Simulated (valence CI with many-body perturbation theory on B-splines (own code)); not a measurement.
**Level structure of Rn46+**

Level of theory: configuration interaction combined with many-body perturbation theory (CI+MBPT): four valence electrons over a frozen Dirac-Fock core [Kr], a basis of 9 s, 9 p, 10 d, 8 f, 5 g, 3 h, 1 i functions for each j, with the one-electron correlation potential Σ1, the two-electron term Σ2, the three-electron term Σ3, Breit, model QED; selected CI, second order for the rest (own B-spline code, finite nucleus).

The last digits are not significant, and no measured levels were compared; by estimate large intervals hold to a few tenths of a per cent, small ones and those within an open d or f shell to about a per cent. The list stops below the first excitations out of the core. Only levels of the ground parity were solved; by the run's estimate the other parity begins above the list, which can be wrong where configurations are misplaced.

Levels 1 to 31 of 31, with energies above the lowest level, (4d3/2^4) J=0. "Leading %" is the weight of the configuration and term that name the level; weights of strongly mixed levels are sums over their largest components and can fall short. In the jj column 3d3/2^4 stands for four electrons in 3d with j = 3/2. Lifetimes count E1, E2, E3, M1 and M2 decay at the calculated energies, and are blank where another channel may lead or the interval is too uncertain; long ones can be off by a factor of two.

```tsv
No.	Configuration	Term	J	E (cm⁻¹)	Leading %	g	Second component	Lifetime	Leading jj
1	4d⁴	³P	0	0	60		25 % 4d⁴ ⁵D		4d3/2^4 (99 %)
2	4d⁴	⁵D	1	292770	56	1.495	44 % 4d⁴ ³P	1.65 μs	4d3/2^3 4d5/2 (99 %)
3	4d⁴	³F	4	342460	28	1.060	25 % 4d⁴ ¹G		4d3/2^3 4d5/2 (99 %)
4	4d⁴	⁵D	2	352590	30	1.191	19 % 4d⁴ ³D	297 μs	4d3/2^3 4d5/2 (96 %)
5	4d⁴	³F	3	364730	31	1.108	20 % 4d⁴ ³G	9.73 ms	4d3/2^3 4d5/2 (97 %)
6	4d⁴	⁵D	0	620170	67		23 % 4d⁴ ¹S	701 ns	4d3/2^2 4d5/2^2 (99 %)
7	4d⁴	⁵D	2	620560	56	1.309	13 % 4d⁴ ³P	965 ns	4d3/2^2 4d5/2^2 (97 %)
8	4d⁴	³H	4	634070	40	1.142	34 % 4d⁴ ⁵D	1.63 μs	4d3/2^2 4d5/2^2 (99 %)
9	4d⁴	⁵D	3	638930	49	1.188	29 % 4d⁴ ³G	1.65 μs	4d3/2^2 4d5/2^2 (96 %)
10	4d⁴	³H	5	656600	66	1.084	34 % 4d⁴ ³G	3.31 μs	4d3/2^2 4d5/2^2 (100 %)
11	4d⁴	¹I	6	670800	55	1.069	45 % 4d⁴ ³H	7.64 ms	4d3/2^2 4d5/2^2 (100 %)
12	4d⁴	³D	1	673320	44	1.054	39 % 4d⁴ ³P	1.72 μs	4d3/2^2 4d5/2^2 (98 %)
13	4d⁴	³F	3	685320	45	1.058	22 % 4d⁴ ³D	2.51 μs	4d3/2^2 4d5/2^2 (98 %)
14	4d⁴	³G	4	690270	52	1.033	40 % 4d⁴ ¹G		4d3/2^2 4d5/2^2 (99 %)
15	4d⁴	³F	2	695300	34	1.072	29 % 4d⁴ ³P	5.37 μs	4d3/2^2 4d5/2^2 (98 %)
16	4d⁴	³F	2	743670	52	0.972	28 % 4d⁴ ³P	1.40 μs	4d3/2^2 4d5/2^2 (98 %)
17	4d⁴	³F	4	762210	65	1.178	29 % 4d⁴ ¹G	5.15 μs	4d3/2^2 4d5/2^2 (98 %)
18	4d⁴	¹D	2	810170	47	1.102	27 % 4d⁴ ³P	23.4 μs	4d3/2^2 4d5/2^2 (96 %)
19	4d⁴	¹S	0	873640	50		50 % 4d⁴ ³P	4.55 μs	4d3/2^2 4d5/2^2 (92 %)
20	4d⁴	⁵D	4	962250	41	1.175	24 % 4d⁴ ³H	786 ns	4d3/2 4d5/2^3 (98 %)
21	4d⁴	³F	3	966040	41	1.216	33 % 4d⁴ ⁵D	705 ns	4d3/2 4d5/2^3 (98 %)
22	4d⁴	³D	1	985290	46	1.031	29 % 4d⁴ ³P	572 ns	4d3/2 4d5/2^3 (98 %)
23	4d⁴	³G	5	993050	66	1.138	34 % 4d⁴ ³H	1.41 μs	4d3/2 4d5/2^3 (100 %)
24	4d⁴	³H	6	997240	55	1.085	45 % 4d⁴ ¹I	1.69 μs	4d3/2 4d5/2^3 (100 %)
25	4d⁴	³F	2	1022100	45	1.061	37 % 4d⁴ ³P	900 ns	4d3/2 4d5/2^3 (97 %)
26	4d⁴	³D	3	1030200	36	1.087	30 % 4d⁴ ¹F	1.20 μs	4d3/2 4d5/2^3 (99 %)
27	4d⁴	¹S	0	1056900	71		24 % 4d⁴ ³P	1.54 μs	4d3/2 4d5/2^3 (90 %)
28	4d⁴	³P	1	1084200	87	1.397	10 % 4d⁴ ³D	1.01 μs	4d3/2 4d5/2^3 (99 %)
29	4d⁴	³F	3	1085700	63	1.058	33 % 4d⁴ ¹F	1.41 μs	4d3/2 4d5/2^3 (100 %)
30	4d⁴	¹G	4	1090100	63	1.051	24 % 4d⁴ ³F	1.28 μs	4d3/2 4d5/2^3 (98 %)
31	4d⁴	¹D	2	1101700	57	1.117	26 % 4d⁴ ³P	1.40 μs	4d3/2 4d5/2^3 (94 %)
```

The ionisation energy to 4d³ ⁴F3/2 of the next ion comes out as 2469.2 eV (NIST: 2467 ± 4 eV (theoretical)). All 31 levels together are meant to be complete up to 1318700 cm⁻¹.

The calculation behind this took 2.3 min of wall time on one thread of Arm Neoverse V1. The host was shared, so the time is rough.
